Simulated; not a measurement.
A set of 12 reactions (redistribution), with CCSD(T)/CBS values in kJ/mol:

```
                                                                                                   reaction     ΔE
                                        `C[O][GeH2][Cl]` + `F[SiH](Cl)I` → `C[O][GeH2][I]` + `F[SiH](Cl)Cl`  -28.1
                                `C=[C](F)[InH2]` + `C=C[O][AlH][OH]` → `C=C[O][InH2]` + `C=[C](F)[AlH][OH]`   64.3
              `C[O][Al]([SH])[Br]` + `[CH3][SnH]([OH])[SH]` → `C[O][Al]([SH])[SH]` + `[CH3][SnH]([OH])[Br]`    5.1
                               `COB[SiH2][SiH3]` + `[GeH3][SnH3]` → `[SiH3][SiH2][BH][GeH3]` + `C[O][SnH3]`  178.1
                    `C[Si](N)(O)[SiH3]` + `[SiH3][O][Mg][Cl]` → `C[Si](O)([SiH3])Cl` + `[NH2][Mg][O][SiH3]`   90.4
  `[F][Nb]([F])([F])([Cl])[Cl]` + `[F][Ga]([Cl])[Cl]` → `[F][Nb]([F])([Cl])([Cl])[Cl]` + `[F][Ga]([F])[Cl]`   58.8
                                                `CNBOCF` + `[F][GeH2][Cl]` → `BOCF` + `C[NH][GeH]([F])[Cl]`   97.5
                                    `CO[SiH](F)[O][GeH3]` + `B[SiH2]N` → `B[SiH](F)OC` + `N[SiH2][O][GeH3]`   22.2
                                      `C[O][Sn][F]` + `N[SiH2][SiH2]F` → `C[O][Sn][NH2]` + `F[SiH2][SiH2]F`   -3.2
`[CH3][Ta]([NH2])(=[S])[Cl]` + `[OH][Al]1[CH]=[C]1F` → `[NH2][Ta]([OH])(=[S])[Cl]` + `[CH3][Al]1[CH]=[C]1F`  -27.5
                  `[F][Sn]([F])([F])[GeH3]` + `C[Se][GeH3]` → `[CH3][Sn]([F])([F])[F]` + `[GeH3][Se][GeH3]`  -55.0
                                            `B[SiH](O)OC` + `[SiH3]C1C=N1` → `CO[SiH](O)[SiH3]` + `BC1C=N1`  -54.4
```

Program: an electronic-structure code. Geometries: PBE0-D4/def2-TZVP. ΔE: electronic, gas phase. CCSD(T)/CBS is the MP2 limit (def2-TZVPP, def2-QZVPP) plus CCSD(T) − MP2 in def2-TZVPP, frozen cores. This one scheme is used for every species. DFT in def2-TZVPP. B3LYP here is the variant with VWN-RPA as its local correlation; programs differ in this. def2 core potentials past Kr. For Br, Ga, Ge, I, In, Mg, Nb, Se, Sn, Ta outer-core shells are correlated without core-valence functions, which leaves a few kJ/mol of doubt a bond. Scalar relativity is left out up to krypton. One conformer a species, not always the lowest.

Task: Give the mean, mean absolute and largest difference (level minus CCSD(T)/CBS, kJ/mol) for: PBE-D4, B3LYP-D4, ωB97X-V, B2PLYP, PBE0, B3LYP, HF/def2-TZVPP, CCSD/def2-TZVPP, CCSD(T)/def2-TZVPP, HF/def2-QZVPP, MP2/def2-QZVPP, SCS-MP2/def2-QZVPP, MP2/CBS(def2), CCSD/CBS(def2). (An estimate is asked.)

Result: The calculation gave: 
| level | mean | mean absolute | largest |
| --- | --- | --- | --- |
| PBE-D4 | 0.0 | 7.0 | -13.9 |
| B3LYP-D4 | 1.3 | 4.3 | 10.6 |
| ωB97X-V | 1.7 | 4.0 | -12.1 |
| B2PLYP | 1.0 | 3.1 | 10.2 |
| PBE0 | 1.9 | 5.6 | 12.3 |
| B3LYP | 2.3 | 5.9 | 14.2 |
| HF/def2-TZVPP | 3.6 | 7.1 | 18.9 |
| CCSD/def2-TZVPP | 1.5 | 2.7 | 8.5 |
| CCSD(T)/def2-TZVPP | 0.3 | 1.7 | 5.7 |
| HF/def2-QZVPP | 3.7 | 6.7 | 20.4 |
| MP2/def2-QZVPP | -0.8 | 3.2 | -9.8 |
| SCS-MP2/def2-QZVPP | -0.3 | 2.5 | -5.9 |
| MP2/CBS(def2) | -0.9 | 2.5 | -8.5 |
| CCSD/CBS(def2) | 1.2 | 1.3 | 4.2 |

The largest T1 diagnostic in the set is 0.021, for `[F][Nb]([F])([Cl])([Cl])[Cl]` (customary mark 0.02).

CCSD(T)/CBS is a level of theory with its own doubt, and the functionals carry their triple-zeta basis error, so these figures describe this set and don't rank the functionals.

Wall-clock times of runs on species here (4 to 14 atoms): PBE-D4/def2-TZVPP single point (48 runs), 1.3 to 43 s each on 2 to 4 threads, plus one NVIDIA H100 GPU for 3 of the runs; B3LYP-D4/def2-TZVPP single point (48 runs), 2.3 to 20 s each on 2 to 4 threads, plus one NVIDIA H100 GPU for 3 of the runs; wB97X-V/def2-TZVPP single point (48 runs), 3.8 to 26 s each on 2 to 4 threads, plus one NVIDIA H100 GPU for 3 of the runs; MP2/def2-QZVPP single point (43 runs), 5.5 to 59 s each on 2 to 4 threads, plus one NVIDIA H100 GPU for 5 of the runs; PBE0-D4/def2-TZVP relaxation (48 runs), 10 s to 2.9 min each on 2 to 4 threads, plus one NVIDIA H100 GPU for 6 of the runs; PBE0-D4/def2-TZVP vibrational analysis (39 runs), 28 s to 6.6 min each on 2 to 4 threads, plus one NVIDIA H100 GPU for 4 of the runs. They ran on various AMD EPYC, Arm Neoverse and Intel Xeon processors (where recorded). Some hosts and some GPUs were shared with other jobs. The program was a development build.
